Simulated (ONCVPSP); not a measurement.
## Cutoff test, Al (Z = 13), ONCV

ONCVPSP 4.0.1 input, shortened (lines: element, Z, core and valence counts, functional; n l f; lmax; l rc ep ncon nbas qcut; lloc lpopt rc5 dvloc0; l nproj debl; icmod fcfact rcfact), PBE, scalar-relativistic:

```
  Al 13.00    3    2        4      upf
    1    0    2.00
    2    0    2.00
    2    1    6.00
    3    0    2.00
    3    1    1.00
    2
    0    2.10    0.00    4    9    2.80
    1    2.30    0.00    4    7    3.00
    2    1.75    0.21    4    8    5.20
    4    5    1.70    2.00
    0    2    3.30
    1    1    1.50
    2    2    2.20
    3    5.00    1.60
```

For each optimised wave give the share of its norm inside rc, the residual kinetic energy above qcut (Ha) and the cutoffs (Ha) for errors of 10, 1, 0.1 and 0.01 mHa per electron.

```csv
wave,norm inside rc,residual KE,10 mHa,1 mHa,0.1 mHa,0.01 mHa
3s,0.371,2.5e-03,2.6,7.3,46.0,55.3
s projector 2,0.173,1.9e-01,14.2,61.7,71.1,88.3
3p,0.236,9.5e-05,1.2,2.1,4.2,19.6
d projector 1,0.065,1.6e-04,4.4,9.7,14.9,66.8
d projector 2,0.169,9.6e-03,13.3,20.7,59.7,92.8
```

The occupied waves need 7.3 Ha and 46 Ha for 1 and 0.1 mHa. The cutoffs count occupied waves only; projector 2 of the s channel, the hardest unoccupied one, needs 62 Ha at the loose tolerance.

Run time: the ONCVPSP run behind this took 2.8 s (wall time) on one thread (processor not recorded).
